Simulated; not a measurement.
Basis sets compared for Nb(NMe)Cl3 (CH₃Cl₃NNb). The state is a singlet with charge 0. Geometry PBE-D4/def2-SVP. The program on 4 threads of Arm Neoverse V1 on a shared host; times are rough, and most runs start from earlier orbitals.

Cartesian coordinates in Å:
```
Nb -0.961 -0.235 1.158
N 0.140 0.034 -0.168
C 1.036 0.254 -1.248
H 0.699 -0.290 -2.158
H 1.099 1.337 -1.495
H 2.058 -0.102 -0.992
Cl 0.214 -1.488 2.705
Cl -2.759 -1.373 0.259
Cl -1.527 1.864 1.940
```

In the def2 sets Nb takes a core potential; there is no spin–orbit coupling. The restricted singlet is unstable towards broken spin symmetry in Hartree–Fock (as tested in another run); at PBE-D4/def2-SVP, PBE-D4/def2-TZVPD, PBE0-D4/def2-SVP, PBE0-D4/def2-TZVP and others this wasn't settled.

Binding counts from free atoms (Nb sextet, N quartet, C triplet, H doublet, Cl doublet) in the same basis, without a counterpoise term.

```json
{"level": "PBE-D4/def2-SVP", "functions": "128", "energy (Eh)": "-1531.3384", "HOMO (eV)": "-6.84", "LUMO (eV)": "-3.27", "binding per atom (eV)": "4.26", "wall time": "1.7 s"}
{"level": "PBE-D4/def2-TZVP", "functions": "231", "energy (Eh)": "-1531.9324", "HOMO (eV)": "-6.93", "LUMO (eV)": "-3.43", "binding per atom (eV)": "4.21", "wall time": "3.4 s"}
{"level": "PBE0-D4/def2-SVP", "functions": "128", "energy (Eh)": "-1531.4083", "HOMO (eV)": "-8.21", "LUMO (eV)": "-2.61", "binding per atom (eV)": "4.08", "wall time": "2.4 s"}
{"level": "PBE0-D4/def2-TZVP", "functions": "231", "energy (Eh)": "-1531.9966", "HOMO (eV)": "-8.24", "LUMO (eV)": "-2.71", "binding per atom (eV)": "4.03", "wall time": "8 s"}
{"level": "r2SCAN0-D4/def2-TZVP", "functions": "231", "energy (Eh)": "-1532.3829", "HOMO (eV)": "-8.44", "LUMO (eV)": "-2.68", "binding per atom (eV)": "3.91", "wall time": "10 s"}
```

(1) Estimate the rows for PBE-D4/def2-TZVPD, PBE0-D4/def2-TZVPD, r2SCAN0-D4/def2-TZVPD.

## Answers

(1) 
```csv
level,functions,energy (Eh),HOMO (eV),LUMO (eV),binding per atom (eV),wall time
PBE-D4/def2-TZVPD,279,-1531.9346,-6.96,-3.47,4.20,4.8 s
PBE0-D4/def2-TZVPD,279,-1531.9986,-8.25,-2.74,4.03,9.5 s
r2SCAN0-D4/def2-TZVPD,279,-1532.3849,-8.43,-2.69,3.91,15 s
```
